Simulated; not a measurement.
C7H16CuN2P⁺, that is Cu(nacnacMe)(PH3) with one electron fewer. The state is a doublet with charge 1. Geometry r2SCAN-D4/def2-SVP, that of the neutral singlet; atoms count from 1.

| atom | x (Å) | y (Å) | z (Å) |
| --- | --- | --- | --- |
| Cu1 | 0.784 | 0.414 | 1.089 |
| N2 | -0.318 | 1.483 | -0.067 |
| C3 | -0.451 | 2.916 | 0.099 |
| C4 | -0.988 | 0.887 | -1.054 |
| C5 | -1.862 | 1.721 | -1.964 |
| C6 | -0.943 | -0.501 | -1.324 |
| C7 | -0.227 | -1.537 | -0.678 |
| C8 | -0.405 | -2.930 | -1.242 |
| N9 | 0.577 | -1.356 | 0.371 |
| C10 | 1.253 | -2.506 | 0.936 |
| H11 | -0.135 | 3.487 | -0.797 |
| H12 | 0.180 | 3.246 | 0.936 |
| H13 | -1.489 | 3.231 | 0.325 |
| H14 | -2.637 | 2.258 | -1.391 |
| H15 | -1.271 | 2.493 | -2.486 |
| H16 | -2.361 | 1.102 | -2.720 |
| H17 | -1.555 | -0.824 | -2.169 |
| H18 | -1.107 | -2.935 | -2.085 |
| H19 | -0.781 | -3.627 | -0.474 |
| H20 | 0.556 | -3.343 | -1.593 |
| H21 | 1.889 | -3.040 | 0.202 |
| H22 | 0.552 | -3.256 | 1.354 |
| H23 | 1.907 | -2.177 | 1.756 |
| P24 | 1.926 | 1.040 | 2.781 |
| H25 | 2.401 | 2.378 | 2.963 |
| H26 | 3.166 | 0.435 | 3.156 |
| H27 | 1.337 | 0.940 | 4.077 |

Single mean-field runs in def2-TZVP are fitted with def2-universal-jkfit.

Q: Estimate the Mulliken populations from the PBE0/def2-TZVP orbitals of the program.

A: 
| atom | charge (e) | spin (α − β) | d electrons |
| --- | --- | --- | --- |
| Cu1 | -0.09 | 0.01 | 9.80 |
| N2 | -0.08 | 0.38 | – |
| C3 | -0.35 | -0.03 | – |
| C4 | 0.25 | -0.19 | – |
| C5 | -0.39 | 0.01 | – |
| C6 | -0.27 | 0.59 | – |
| C7 | 0.25 | -0.19 | – |
| C8 | -0.39 | 0.01 | – |
| N9 | -0.08 | 0.38 | – |
| C10 | -0.35 | -0.03 | – |
| H11 | 0.17 | 0.02 | – |
| H12 | 0.16 | 0.00 | – |
| H13 | 0.17 | 0.03 | – |
| H14 | 0.16 | -0.01 | – |
| H15 | 0.17 | -0.01 | – |
| H16 | 0.16 | 0.00 | – |
| H17 | 0.16 | -0.03 | – |
| H18 | 0.16 | 0.00 | – |
| H19 | 0.16 | -0.01 | – |
| H20 | 0.17 | -0.01 | – |
| H21 | 0.17 | 0.02 | – |
| H22 | 0.18 | 0.03 | – |
| H23 | 0.16 | 0.00 | – |
| P24 | -0.06 | 0.00 | – |
| H25 | 0.14 | 0.00 | – |
| H26 | 0.14 | 0.00 | – |
| H27 | 0.14 | 0.00 | – |
Mulliken values and Mayer orders depend strongly on the basis.

Q: Where does the spin sit?

A: Summed by element: Cu 0.01, N 0.76, C 0.19, H 0.05, P 0.00, of 1 unpaired in all. Largest on single atoms: C6 0.59, N9 0.38, N2 0.38.

Q: And the Mayer bond orders between bonded heavy atoms (over 0.3)?

A: Cu1–N2 0.65 (1.92 Å); Cu1–N9 0.66 (1.92 Å); Cu1–P24 0.91 (2.13 Å); N2–C3 0.98 (1.45 Å); N2–C4 1.49 (1.33 Å); C4–C5 0.97 (1.51 Å); C4–C6 1.26 (1.41 Å); C6–C7 1.26 (1.41 Å); C7–C8 0.97 (1.51 Å); C7–N9 1.49 (1.33 Å); N9–C10 0.98 (1.45 Å).
